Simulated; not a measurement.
`C[O][SnH2][Se]C` + `C[Se][SiH2]O` → `C[O][SnH2][OH]` + `C[Se][SiH2][Se]C`  (redistribution)

Calculated with an electronic-structure code (gas phase, PBE0-D4/def2-TZVP geometries, no zero-point term in ΔE). CCSD(T)/CBS is the MP2 limit (def2-TZVPP, def2-QZVPP) plus CCSD(T) − MP2 in def2-TZVPP, frozen cores. DFT in def2-TZVPP. def2 core potentials past Kr. For Se, Sn outer-core shells are correlated without core-valence functions, which leaves a few kJ/mol of doubt a bond. Scalar relativity is left out up to krypton. One conformer a species, not always the lowest.

```tsv
species	B2PLYP energy (Eh)
`C[O][SnH2][Se]C`	-2771.46567
`C[Se][SiH2]O`	-2807.52796
`C[O][SnH2][OH]`	-406.20292
`C[Se][SiH2][Se]C`	-5172.75786
```

Q: Work out ΔE.

A: ΔE = (-406.20292) + (-5172.75786) − (-2771.46567) − (-2807.52796) = 0.03285 Eh = +86.2 kJ/mol. CCSD(T)/CBS gives +84.9 kJ/mol.

Largest T1 diagnostic among the species: 0.014.

From PBE to PBE0 (25 % exact exchange), in def2-TZVPP and without D4, ΔE moves by +4.0 kJ/mol. In def2-TZVPP, CCSD(T) changes the Hartree–Fock value by −9.6 kJ/mol (the triples alone add −1.8 kJ/mol) and MP2 changes it by −8.8 kJ/mol.

Wall-clock times of runs on species here: PBE0-D4/def2-TZVP relaxation (4 runs), 26 s to 1.7 min each. They ran on 2 to 4 threads of AMD EPYC 7R13 or Arm Neoverse V2, plus one NVIDIA H100 GPU for 3 of the runs. Shared hosts and GPUs; development build.
